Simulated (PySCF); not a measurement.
# Vertical excitation energies

Species: Nb(NMe)(OH)3, CH6NNbO3 (singlet state).
Geometry (PBE0-D3(BJ)/def2-SVP, Å), atoms numbered from 1 in this order:
```
atom  x, y, z in Å
Nb1    0.0396   -0.0050   -0.9940
N2     0.0000   -0.0024    0.7534
C3     0.0170    0.0028    2.1698
H4     0.6589   -0.8039    2.5663
H5     0.4094    0.9576    2.5629
H6    -0.9943   -0.1403    2.5919
O7     1.8712    0.3404   -1.4645
H8     2.1922    0.4042   -2.3702
O9    -1.1116    1.3548   -1.6690
H10   -1.6508    2.0286   -1.2472
O11   -0.5406   -1.6994   -1.6444
H12   -0.7755   -2.5203   -1.2042
```

Method used: TDDFT PBE0/def2-SVPD, vertical, gas phase, core orbitals frozen in the response, def2 core potentials past Kr in PySCF 2.14.0, density-fitted response routines. Spin–orbit coupling is left out.

```csv
state,E (eV),λ (nm),ν̃ (cm⁻¹),f,|μ| (D),"main configurations (H = HOMO, L = LUMO)"
S1,4.99,248.3,40280,0.0005,0.16,"H→L+1 (62%), H-1→L (26%), H-1→L+2 (9%)"
S2,5.20,238.5,41930,0.0082,0.65,"H→L (60%), H-1→L+1 (22%), H→L+2 (16%)"
S3,5.23,237.1,42170,0.0012,0.24,"H-1→L (51%), H→L+1 (35%), H-1→L+2 (12%)"
S4,5.62,220.6,45320,0.011,0.72,"H→L (29%), H→L+2 (29%), H-1→L+1 (23%)"
S5,5.75,215.8,46340,0.026,1.10,"H→L+2 (42%), H-1→L+1 (34%)"
S6,5.87,211.3,47320,0.0088,0.63,"H-1→L+2 (65%), H-1→L (18%), H-1→L+3 (14%)"
S7,6.11,202.8,49300,0.0001,0.07,"H→L+4 (63%), H→L+6 (28%)"
S8,6.23,199.0,50250,0.0065,0.52,"H→L+3 (78%), H→L+2 (8%)"
S9,6.36,194.9,51300,0.0019,0.28,"H-1→L+3 (49%), H-1→L+5 (24%), H-1→L+2 (12%)"
S10,6.41,193.4,51710,0.0024,0.31,"H-1→L+4 (40%), H→L+5 (20%), H→L+7 (20%)"
```

Triplets (Tamm–Dancoff): T1 4.31 eV, H→L (48%), H→L+2 (18%), H-1→L+1 (18%); T2 4.64 eV, H→L+1 (55%), H-1→L (25%), H-1→L+2 (11%); T3 4.65 eV, H-1→L+1 (68%), H→L (18%); T4 4.96 eV, H-1→L (44%), H→L+1 (39%), H-1→L+2 (14%).

The lowest singlet lies at 4.99 eV (248 nm, ultraviolet) and is dark (f under 0.0005); its leading configuration is HOMO→LUMO+1 (62%). The most intense listed level is S5 at 5.75 eV (216 nm, f = 0.026), 0.75 eV above S1. For S1 the Löwdin share of niobium is 17% in HOMO and 61% in LUMO+1; for S5 the Löwdin share of niobium is 17% in HOMO and 60% in LUMO+2. Of the 10 states listed, 2 reach f = 0.01 and 2 stay under 0.0005. Weighted by f, the mean energy of these states is 5.75 eV. Orbital energies (eV): HOMO-3 -9.18, HOMO-2 -8.90, HOMO-1 -7.37, HOMO -7.16, LUMO -0.44, LUMO+1 -0.25, LUMO+2 -0.22. All these states lie below the vertical ionisation energy of 8.98 eV (ΔSCF). Only the lowest 10 singlets were computed, as vertical energies without vibronic structure.

On one thread of an Arm Neoverse V1, no GPU, on a shared host, this took 1.8 min (grids of density and orbitals included) and 1.0 GiB of memory at its peak.
